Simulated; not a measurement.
**Ligand exchange: Ga(CH3)(NH2)2 + C3H7NO → Ga(NH2)3 + C4H8O**

Species: Ga(CH3)(NH2)2, singlet; C3H7NO (propionamide) `CCC(N)=O`, singlet; Ga(NH2)3, singlet; C4H8O (2-butanone) `CCC(C)=O`, singlet. The partners trade CH3 for NH2: Ga–CH3 and C–NH2 bonds give way to Ga–NH2 and C–CH3.

Shapes, held fixed at every level: PBE0-D4/def2-TZVP. Flexible molecules stand in one conformer, not always the lowest. Programs: an electronic-structure code. Electronic energies: no zero-point or thermal term.

```tsv
level	kind	ΔE (kJ/mol)	less CCSD(T)/def2-TZVPP
HF/def2-TZVPP	Hartree–Fock	+10.4	-1.1
PBE-D4/def2-TZVPP	GGA	+29.2	+17.7
r2SCAN-D4/def2-TZVPP	meta-GGA	+26.6	+15.1
PBE0-D4/def2-TZVPP	global hybrid	+26.3	+14.8
wB97M-V/def2-TZVPP	range-separated hybrid	+20.6	+9.1
wB97X-V/def2-TZVPP	range-separated hybrid	+19.2	+7.7
B2PLYP/def2-TZVPP	double hybrid	+18.2	+6.7
CCSD(T)/def2-TZVPP	coupled cluster or CI	+11.5	0.0
```

The highest level, CCSD(T)/def2-TZVPP, gives ΔE = +11.5 kJ/mol; the levels span +10.4 to +29.2. The column of differences is taken from that level and isn't an error. No measured value is set beside it here. Relativity is left out for Ga unless named. Correlated rows may include outer-core shells of Ga, which these sets cover unevenly.

Run times: 30 timed runs behind this (inputs of 10 to 13 atoms) took 1.4 s to 2.7 min of wall time each (median 4.4 s), on 4 threads of Arm Neoverse V1 or Arm Neoverse V2 (where recorded). Some hosts were shared with other jobs. The program was a development build.
